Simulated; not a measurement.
AlH$_{5}$O$_{3}$Si (`[OH][Al]([OH])[O][SiH3]`). Total charge 0; spin multiplicity 1.

```tsv
atom	x (Å)	y (Å)	z (Å)
O1	-2.241	0.174	-1.466
Al2	-1.267	-0.462	-0.249
O3	-1.917	-1.727	0.655
O4	0.274	0.134	0.048
Si5	1.778	0.660	0.348
H6	-1.956	0.890	-2.030
H7	-1.437	-2.151	1.363
H8	2.418	1.136	-0.907
H9	1.742	1.783	1.322
H10	2.606	-0.438	0.917
```

Q: What are the harmonic wavenumbers in cm⁻¹ at PBE0-D4/def2-TZVP (finite differences of forces, unscaled)? (Best estimate.)

A: The calculation gave: 16i, 29, 64, 219, 233, 292, 296, 357, 496, 622, 676, 734, 736, 819, 955, 958, 964, 994, 1158, 2212, 2214, 2218, 3973, 3974.

Wall-clock time of a run on this molecule: PBE0-D4/def2-TZVP vibrational analysis, 2 min. It ran on 4 threads of Arm Neoverse V2. Shared host; development build.
